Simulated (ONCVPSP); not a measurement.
# Building the ONCV potential for molybdenum (Mo) (BLYP, fully relativistic).

```json
{
 "Element": "molybdenum",
 "Generator": "ONCVPSP 4.0.1",
 "Type": "optimised norm-conserving Vanderbilt (ONCV)",
 "Functional": "BLYP",
 "Relativity": "fully relativistic",
 "Frozen core": "[Ar] 3d10",
 "Valence charge": "14",
 "Reference configuration": "4s2 4p6 4d5 5s0.5 5p0.5",
 "Partial waves": "4s+5s: rc 1.50 bohr, ncon 4, nbas 9, qcut 7.1 1/bohr, 2 projectors; 4p+5p: rc 2.15 bohr, ncon 4, nbas 7, qcut 6.8 1/bohr, 2 projectors; 4d: rc 2.30 bohr, ncon 5, nbas 10, qcut 6 1/bohr, 1 projector",
 "Local potential": "polynomial inside 1.15 bohr (lpopt 5, dvloc0 0 Ha)",
 "Core correction": "none"
}
```

Open shells are filled in proportion to 2j + 1.

All-electron outer shells of the reference configuration (BLYP, scalar-relativistic, ld1.x):

```tsv
shell	level (eV)	outermost node (bohr)	outermost maximum (bohr)
3p	-379.77	0.17	0.38
3d	-221.61	–	0.32
4s	-64.95	0.51	0.99
4p	-39.06	0.52	1.06
5s	-4.54	1.34	2.89
4d	-4.30	0.53	1.38
5p	-1.38	1.54	4.05
```

(1) Estimate the cutoffs (Ha) at which the residual kinetic energy of the hardest occupied pseudo-wave falls to 1 and 0.1 mHa per electron.

(2) Does the potential have ghost states?

Answers

(1) 21 Ha and 24 Ha.

(2) No bound ghost flagged; GHOST(+) flagged for s at 187.6 eV.

Its largest configuration-test error is +0.6 meV (4s2 4p6 4d5 5s0 5p0). 2 of 4 tests not solved or not reliable.

Time and hardware: the ONCVPSP run behind this took 5.8 s of wall time on one thread (processor not recorded).
